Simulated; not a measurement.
An input meant for NbS(OH)3 (NbSO₃H₃) (charge 0, singlet).

```yaml
crystal:
  periodic: [false, false, false]
  atoms:
    - {symbol: Nb, position_ang: [-0.000313, -0.000283, 0.049427]}
    - {symbol: S, position_ang: [0.008790, -0.014947, 2.201265]}
    - {symbol: O, position_ang: [1.739264, 0.314128, -0.589815]}
    - {symbol: H, position_ang: [2.591942, 0.461987, -0.170843]}
    - {symbol: O, position_ang: [-1.141946, 1.357643, -0.571656]}
    - {symbol: H, position_ang: [-1.696865, 2.017014, -0.145220]}
    - {symbol: O, position_ang: [-0.604889, -1.659415, -0.594417]}
    - {symbol: H, position_ang: [-0.895982, -2.476136, -0.178749]}
basis:
  gaussian: {orbitals: STO-3G, final_grid: {core_spheres: 20, valence_spheres: 16, degree: 47}, nuclear_model: gaussian}
magnetization: {spin_polarized: true, initial_magnetization: 8}
hamiltonian: {xc: {name: r2SCAN50}, dispersion: d3bjatm, pseudopotentials: {relativity: scalar}}
scf: {omitted_lower_state_checks: [starts]}
```

```sh
$ dft run in.yaml --threads 4 --pin off --events-out ev --progress --plain --max-ram 3916MiB
```

Output, abridged:

```
Functional definition: r2SCAN50
691 factors; integrals over basis functions are off by at most 2.2e-4 eV
mean field evaluation 1: about -119265.0430 eV, gradient 3.0e1 eV
mean field evaluation 2: about -119269.0142 eV, gradient 2.4e1 eV
mean field evaluation 4: about -119273.0905 eV, gradient 7.8e0 eV
mean field evaluation 8: about -119273.7505 eV, gradient 3.8e-1 eV
mean field evaluation 16: about -119273.9534 eV, gradient 5.9e-2 eV
mean field evaluation 32: about -119273.9555 eV, gradient 7.5e-3 eV
mean field evaluation 64: about -119273.9556 eV, gradient 1.9e-4 eV
mean field -119273.95555539 eV, -4383.2370198698 hartree, gradient 9.6e-6 eV, S^2 20.007781; 0 other end points of the search recorded, 0 dependent functions left out
reference -119273.95555972 eV, -4383.2370200291 hartree; 46, 38 occupied and 8, 16 virtual orbitals, 691 factors
Total energy: -119274.02967632 eV, -4383.2397437636 hartree
Relativity: scalar
Checks for a lower state left out: starts
```

Problem. What is wrong with this run?

Solution. The spin is set far too high (8 unpaired electrons typed, 0 in the singlet as meant). Self-consistency was reached. The result belongs to that input, not to the species as meant.

The calculation behind this (8 atoms in its input) took 6 s on 4 threads of AMD EPYC 9R45. The host was shared, and the program was a development build.
